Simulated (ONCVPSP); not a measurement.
**Configuration tests for francium (Fr) (ONCV)**

- Element: francium (Fr)
- Generator: ONCVPSP 4.0.1
- Type: optimised norm-conserving Vanderbilt (ONCV)
- Functional: PBE
- Relativity: scalar-relativistic
- Frozen core: [Xe] 4f14 5d10
- Valence charge: 9
- Reference configuration: 6s2 6p6 7s1
- Partial waves: 6s+7s: rc 3.40 bohr, ncon 4, nbas 8, qcut 3.5 1/bohr, 2 projectors; 6p: rc 2.15 bohr, ncon 5, nbas 9, qcut 3.8 1/bohr, 3 projectors, debl 1 Ha; d scattering state at 0.05 Ha: rc 2.75 bohr, ncon 4, nbas 9, qcut 3.7 1/bohr, 2 projectors, debl 1 Ha; f scattering state at 0.03 Ha: rc 3.60 bohr, ncon 5, nbas 8, qcut 3.4 1/bohr, 3 projectors, debl 0.4 Ha
- Local potential: polynomial inside 1.95 bohr (lpopt 3, dvloc0 6 Ha)
- Core correction: Teter function fitted to the true core (icmod 2), fcfact 0.55

Energies are relative to the spin-unpolarised reference configuration 6s2 6p6 7s1; without spin polarisation the order of configurations can differ from experiment.

Question: Give the all-electron excitation energy and the error of the potential for: 6s2 6p6 7s0; 6s2 6p6 7s0.5; 6s2 6p6 7s0 7p1; 6s2 6p5 7s1.

Answer:

| valence configuration | charge | ΔE all-electron (eV) | error AE − PS (meV) |
| --- | --- | --- | --- |
| 6s2 6p6 7s0 | +1 | 4.035 | -0.7 |
| 6s2 6p6 7s0.5 | +0.5 | 1.534 | -0.2 |
| 6s2 6p6 7s0 7p1 | 0 | 1.607 | -0.3 |
| 6s2 6p5 7s1 | +1 | 16.277 | -8.7 |

Levels in the configuration 6s2 6p6 7s0.5:

```
level  all-electron (eV)  pseudo (eV)
   6s            -30.937      -30.947
   6p            -14.661      -14.661
   7s             -4.006       -4.006
```

Note: ghosts flagged at negative energy: p at -348.9 eV; GHOST(+) flagged for f at 35.2 eV, f at 560.3 eV. A true bound ghost makes a file unfit for plane-wave use.

Time and hardware: the ONCVPSP run behind this needed 12 s (wall time) on one thread (processor not recorded).
